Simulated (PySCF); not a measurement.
A species of formula C5H8N2 has this rotational fingerprint, computed with PBE0-D3(BJ)/def2-SVP geometry optimisation, gas phase (PySCF):

| Item | Value |
| --- | --- |
| Rotational constants | A = 6814, B = 2045, C = 1755 MHz |
| Dipole components | \|μa\| = 1.16 D, \|μb\| = 1.97 D, \|μc\| = 0.09 D |
| Inertial defect | -33.32 u·Å² |
| κ | -0.89 |

Question: Which candidate fits, each taken in the one conformer that was computed?
A. `[CH3:1][CH2:2][n:3]1[cH:4][cH:5][n:6][cH:7]1` with C1–C2–N3–C4 -81° (1-ethylimidazole)
B. `[CH3:1][CH2:2][n:3]1[cH:4][cH:5][cH:6][n:7]1` with C1–C2–N3–C4 107° (1-ethylpyrazole)
C. 1,4-dimethylimidazole, `CC1=CN(C)C=N1`

Answer: B. It is CCn1cccn1, an asymmetric top, point group C1. The candidates at the same level (rigid rotor, commonest isotopes):

| SMILES | A (MHz) | B (MHz) | C (MHz) | μa (D) | μb (D) | μc (D) | Δ (u·Å²) | point group | rotor |
| --- | --- | --- | --- | --- | --- | --- | --- | --- | --- |
| Cc1cn(C)cn1 | 7254 | 2025 | 1616 | 3.08 | 2.05 | 0.00 | -6.38 | Cs | asymmetric top |
| CCn1cccn1 | 6814 | 2045 | 1755 | 1.16 | 1.97 | 0.09 | -33.32 | C1 | asymmetric top |
| CCn1ccnc1 | 6862 | 1966 | 1724 | 3.99 | 0.94 | 0.79 | -37.58 | C1 | near-prolate asymmetric top |

`CCn1ccnc1` has B 4 % too low; `Cc1cn(C)cn1` has C 8 % too low. No structure here is proved a minimum.

Time and hardware: 3 timed runs behind this (PBE0-D3(BJ)/def2-SVP geometry optimisation; inputs of 15 atoms) took 52 s to 4.3 min of wall time each, on one thread of Intel Xeon at 2.8 GHz (where recorded). Some hosts were shared with other jobs, which can slow a run.
